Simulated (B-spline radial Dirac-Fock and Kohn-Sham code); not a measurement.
**Elastic scattering of 78.7 eV electrons by the Np atom**

These are calculated numbers from a B-spline atomic structure program; the model is relativistic (Dirac) partial waves in the static field of the Dirac-Fock atom with Furness-McCarthy exchange, without polarisation or absorption potentials. Below a few hundred eV the neglected polarisation potential matters, most of all at small angles.

```
θ (°)  dσ/dΩ (a₀²/sr)  Sherman function
    0             207             0.000
   10             109             0.009
   20            19.7             0.024
   30           0.960            -0.127
   40            1.16            -0.172
   50            1.76            -0.004
   60           0.699             0.207
   70           0.174             0.785
   80           0.593             0.023
   90           0.741            -0.171
  100           0.518            -0.384
  110           0.982            -0.163
  120            2.02            -0.020
  130            2.04             0.032
  140           0.654             0.116
  150           0.194            -0.064
  160            2.99            -0.035
  170            7.72            -0.013
  180            10.1             0.000
```

The total elastic cross section is 45.4 a₀², the first transport cross section 17.5 a₀² and the second, weighted with (3/2) sin²θ, 13.8 a₀². The mean deflection is ⟨1 − cos θ⟩ = 0.385, and 20 % of the collisions scatter beyond 90°.

On this grid of angles the cross section has minima near 30°, 70°, 100°, 150°, from interference among the few low partial waves with large phase shifts.

Phase shifts modulo π (rad) for κ = −1 to −5: 0.176, 0.687, 0.882, 0.308, 1.451.
